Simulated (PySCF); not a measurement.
A calculated (TPSS, PySCF 2.14, aug-cc-pVTZ-DK3, scalar relativity by spin-free X2C-1e) atom or ion has these occupied shells.

```tsv
shell	electrons	orbital energy (eV)	rms radius, mean of both spins (bohr)
1s α	1	-92883.3	0.0175
1s β	1	-92883.2	0.0175
2s α	1	-16769.0	0.0706
2s β	1	-16769.0	0.0706
2p α	3	-14390.2	0.0653
2p β	3	-14390.2	0.0653
3s α	1	-4080.1	0.180
3s β	1	-4080.0	0.180
3p α	3	-3397.9	0.183
3p β	3	-3397.9	0.183
3d α	5	-2685.0	0.168
3d β	5	-2685.0	0.168
4s α	1	-957.70	0.393
4s β	1	-957.64	0.393
4p α	3	-732.60	0.420
4p β	3	-732.53	0.420
4d α	5	-467.77	0.445
4d β	5	-467.68	0.445
4f α	7	-182.30	0.466
4f β	7	-182.20	0.466
5s α	1	-181.69	0.860
5s β	1	-181.50	0.860
5p α	3	-117.43	0.976
5p β	3	-117.22	0.976
5d α	5	-43.520	1.25
5d β	5	-42.915	1.25
6s α	1	-26.787	2.13
6p α	3	-14.630	2.73
6p β	1	-12.631	2.73
```

Task: Name the element and its charge.

Result: Po⁺ (polonium, charge +1), in [Xe] 4f14 5d10 6s1 6p4, high-spin 4P determinant (an excited configuration).
